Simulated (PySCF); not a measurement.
Isomers of C6H9FOSi.

All values: B3LYP/def2-SVPD (PySCF) at PBE0-D3(BJ)/def2-SVP geometries, gas phase, one conformer each. Core orbitals are frozen in the response; Δα² is half the sum of the squared differences of the principal polarisabilities.

(1) Rank by HOMO–LUMO gap, lowest first.
A. `[CH2:1]=[CH:2][Si@@H:3]([C:4]#[C:5][CH2:6][F:7])[O:8][CH3:9]` with C1–C2–Si3–C4 119°, C2–Si3–O8–C9 -173°
B. `[CH3:1][SiH:2]([CH3:3])[c:4]1[o:5][cH:6][cH:7][c:8]1[F:9]` with C1–Si2–C4–O5 60°
C. `[CH:1]#[C:2][C@@H:3]1[CH2:4][O:5][CH2:6][C@@H:7]([F:8])[SiH2:9]1` with C2–C3–C4–O5 176°, C3–C4–O5–C6 75°, C4–O5–C6–C7 -70°, O5–C6–C7–F8 -66°
D. `[CH3:1][C:2]#[C:3][Si@@H:4]1[O:5][CH2:6][CH2:7][C@H:8]1[F:9]` with C3–Si4–O5–C6 -114°, Si4–O5–C6–C7 21°, O5–C6–C7–C8 -41°, C6–C7–C8–F9 -75°

(2) Rank by mean static polarisability, highest first.
A. `[CH2:1]=[CH:2][Si@@H:3]([C:4]#[C:5][CH2:6][F:7])[O:8][CH3:9]` with C1–C2–Si3–C4 119°, C2–Si3–O8–C9 -173°
B. `[CH:1]#[C:2][C@@H:3]1[CH2:4][O:5][CH2:6][C@@H:7]([F:8])[SiH2:9]1` with C2–C3–C4–O5 176°, C3–C4–O5–C6 75°, C4–O5–C6–C7 -70°, O5–C6–C7–F8 -66°
C. `[CH3:1][C:2]#[C:3][Si@@:4]1([F:5])[CH2:6][CH2:7][CH2:8][O:9]1` with C3–Si4–C6–C7 144°, Si4–C6–C7–C8 -37°, C6–C7–C8–O9 39°, C7–C8–O9–Si4 -20°

(3) Rank by polarisability anisotropy Δα, lowest first.
A. `[CH3:1][C:2]#[C:3][Si@@H:4]1[O:5][CH2:6][CH2:7][C@@H:8]1[F:9]` with C3–Si4–O5–C6 -116°, Si4–O5–C6–C7 -26°, O5–C6–C7–C8 43°, C6–C7–C8–F9 77°
B. `[CH:1]#[C:2][C@@H:3]1[CH2:4][O:5][CH2:6][C@H:7]([F:8])[SiH2:9]1` with C2–C3–C4–O5 180°, C3–C4–O5–C6 74°, C4–O5–C6–C7 -76°, O5–C6–C7–F8 -179°
C. `[CH3:1][C:2]#[C:3][Si@@H:4]1[O:5][CH2:6][CH2:7][C@H:8]1[F:9]` with C3–Si4–O5–C6 -114°, Si4–O5–C6–C7 21°, O5–C6–C7–C8 -41°, C6–C7–C8–F9 -75°
D. `[CH2:1]=[CH:2][Si@@H:3]([C:4]#[C:5][CH2:6][F:7])[O:8][CH3:9]` with C1–C2–Si3–C4 119°, C2–Si3–O8–C9 -173°

Answers

(1) B (5.99 eV), A (6.55 eV), D (6.97 eV), C (7.30 eV).

(2) A (15.63 Å³), B (14.84 Å³), C (14.41 Å³).

(3) B (6.18 Å³), D (7.09 Å³), C (7.42 Å³), A (7.99 Å³).

All values together:

| SMILES | μ (D) | HOMO (eV) | LUMO (eV) | α (Å³) | Δα (Å³) | ΔSCF removal energy (eV) |
| --- | --- | --- | --- | --- | --- | --- |
| C[SiH](C)c1occc1F | 0.83 | -6.53 | -0.54 | 14.89 | 6.07 | 8.59 |
| CC#C[Si@@]1(F)CCCO1 | 3.01 | -7.62 | -0.26 | 14.41 | 8.10 | 9.55 |
| C#C[C@@H]1COC[C@H](F)[SiH2]1 | 1.08 | -7.31 | -0.04 | 14.81 | 6.18 | 9.31 |
| CC#C[Si@@H]1OCC[C@@H]1F | 0.94 | -7.35 | -0.48 | 14.91 | 7.99 | 9.22 |
| C#C[C@@H]1COC[C@@H](F)[SiH2]1 | 2.13 | -7.20 | 0.10 | 14.84 | 6.12 | 9.16 |
| C=C[Si@@H](C#CCF)OC | 1.55 | -7.80 | -1.25 | 15.63 | 7.09 | – |
| CC#C[Si@@H]1OCC[C@H]1F | 3.41 | -7.50 | -0.52 | 14.85 | 7.42 | 9.45 |

Conformers: `[CH3:1][SiH:2]([CH3:3])[c:4]1[o:5][cH:6][cH:7][c:8]1[F:9]` with C1–Si2–C4–O5 60°; `[CH3:1][C:2]#[C:3][Si@@:4]1([F:5])[CH2:6][CH2:7][CH2:8][O:9]1` with C3–Si4–C6–C7 144°, Si4–C6–C7–C8 -37°, C6–C7–C8–O9 39°, C7–C8–O9–Si4 -20°; `[CH:1]#[C:2][C@@H:3]1[CH2:4][O:5][CH2:6][C@H:7]([F:8])[SiH2:9]1` with C2–C3–C4–O5 180°, C3–C4–O5–C6 74°, C4–O5–C6–C7 -76°, O5–C6–C7–F8 -179°; `[CH3:1][C:2]#[C:3][Si@@H:4]1[O:5][CH2:6][CH2:7][C@@H:8]1[F:9]` with C3–Si4–O5–C6 -116°, Si4–O5–C6–C7 -26°, O5–C6–C7–C8 43°, C6–C7–C8–F9 77°; `[CH:1]#[C:2][C@@H:3]1[CH2:4][O:5][CH2:6][C@@H:7]([F:8])[SiH2:9]1` with C2–C3–C4–O5 176°, C3–C4–O5–C6 75°, C4–O5–C6–C7 -70°, O5–C6–C7–F8 -66°; `[CH2:1]=[CH:2][Si@@H:3]([C:4]#[C:5][CH2:6][F:7])[O:8][CH3:9]` with C1–C2–Si3–C4 119°, C2–Si3–O8–C9 -173°; `[CH3:1][C:2]#[C:3][Si@@H:4]1[O:5][CH2:6][CH2:7][C@H:8]1[F:9]` with C3–Si4–O5–C6 -114°, Si4–O5–C6–C7 21°, O5–C6–C7–C8 -41°, C6–C7–C8–F9 -75°.

A dash marks a removal energy that wasn't run or isn't settled.

Question: By how much does the ΔSCF value exceed −ε(HOMO) over the species that have both?

Answer: By 1.87 to 2.06 eV, 1.96 eV on average, over 6 species.

Time and hardware: 7 timed runs behind this (TDDFT B3LYP/def2-SVPD; inputs of 18 atoms) took 4.6 to 13 min of wall time each (median 6.9 min), on one thread of various AMD EPYC and Arm Neoverse processors. The hosts were shared, so the times are rough.
